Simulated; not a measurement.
Calculated with an electronic-structure code (gas phase, PBE0-D4/def2-TZVP geometries, no zero-point term in ΔE). CBS: MP2 limit from def2 TZ/QZ plus the TZ coupled-cluster correction, frozen cores. This one scheme is used for every species. DFT in def2-TZVPP. B3LYP here is the variant with VWN-RPA as its local correlation; programs differ in this. Each species was taken in one conformer, which may not be the lowest.

Consider the ligand exchange at a B–N bond: `BN(B)CC=C` + `O[Si](O)(O)O` → `BO[Si](O)(O)O` + `BNCC=C`.

`BN(B)CC=C`:

```xyz
15

B     0.542    1.766   -0.440
N     0.342    0.391   -0.728
B    -0.417   -0.026   -1.854
C     0.913   -0.615    0.160
C     0.012   -1.015    1.283
C    -1.206   -0.550    1.516
H     1.221    2.072    0.498
H     0.036    2.584   -1.146
H    -0.916    0.803   -2.551
H    -0.527   -1.196   -2.081
H     1.169   -1.507   -0.423
H     1.852   -0.236    0.577
H     0.434   -1.763    1.951
H    -1.669    0.195    0.878
H    -1.785   -0.902    2.360
```

`O[Si](O)(O)O`:

Cartesian coordinates in Å:
```
O 1.154 0.585 0.993
Si 0.000 0.000 0.000
O 0.417 -1.542 -0.332
O -0.151 0.755 -1.438
O -1.420 0.202 0.777
H 2.052 0.295 0.824
H 0.016 -1.937 -1.107
H -0.656 1.569 -1.443
H -1.411 0.073 1.726
```

`BO[Si](O)(O)O`:

Cartesian coordinates in Å:
```
B -0.721 -1.000 1.645
O -0.767 0.033 0.784
Si 0.098 0.381 -0.571
O 0.518 -0.937 -1.422
O -0.830 1.233 -1.592
O 1.386 1.202 0.001
H -1.464 -0.990 2.585
H 0.052 -1.907 1.465
H 1.178 -1.517 -1.041
H -1.413 1.890 -1.211
H 1.964 1.612 -0.644
```

`BNCC=C`:

Cartesian coordinates in Å:
```
B -0.413 2.255 -0.711
N 0.305 1.130 -0.345
C -0.093 0.111 0.607
C -0.215 -1.236 -0.029
C 0.470 -2.304 0.350
H 0.051 2.995 -1.528
H -1.477 2.453 -0.197
H 1.196 0.940 -0.781
H -1.057 0.421 1.023
H 0.620 0.060 1.438
H -0.912 -1.302 -0.862
H 1.177 -2.258 1.173
H 0.348 -3.264 -0.139
```

| level | ΔE (kJ/mol) |
| --- | --- |
| B3LYP-D4 | -35.7 |
| BHLYP | -38.7 |

(1) What does CCSD(T)/CBS give? (Estimate.)

Largest T1 diagnostic among the species: 0.012.

Answers

(1) Computed: -29.2 kJ/mol. The listed levels differ from it by -6.5, -9.5 kJ/mol.

Leaving LDA and LC-ωPBE aside and taking each functional with its dispersion term where it has one, the values, not all of them listed here, spread over 8.1 kJ/mol, from BLYP-D4 to PBE-QIDH. LDA lies +7.1 kJ/mol from PBE without D4. In def2-TZVPP, CCSD(T) changes the Hartree–Fock value by +11.5 kJ/mol (the triples alone add +1.2 kJ/mol) and MP2 changes it by +15.8 kJ/mol. The D4 term adds +5.9 kJ/mol with B3LYP and +3.1 kJ/mol with PBE0; it sums over pairs of atoms, weighted by their polarisabilities, and B3LYP, whose exchange is more repulsive, gets the larger term.

CCSD(T)/CBS has its own doubt, a few kJ/mol and more with outer-core shells, so smaller differences from it don't rank the levels.

Wall-clock times of runs on species here (9 to 15 atoms): BLYP-D4/def2-TZVPP single point (4 runs), 2.1 to 3.3 s each on 2 to 4 threads; LC-wPBE/def2-TZVPP single point (3 runs), 2.5 to 4.5 s each on 2 to 4 threads; PBE0-D4/def2-TZVPP single point (4 runs), 2.7 to 5 s each on 2 to 4 threads; PBE0-D4/def2-TZVP relaxation (4 runs), 20 to 77 s each on 2 to 4 threads; PBE0-D4/def2-TZVP vibrational analysis (4 runs), 2.8 to 4.1 min each on 2 to 4 threads; CCSD(T)/def2-TZVPP single point (4 runs), 10 s to 12 min each on 2 to 4 threads, plus one NVIDIA H100 GPU for one of the runs. The processor was Arm Neoverse V1 (where recorded). Some hosts and some GPUs were shared, and the program was a development build.
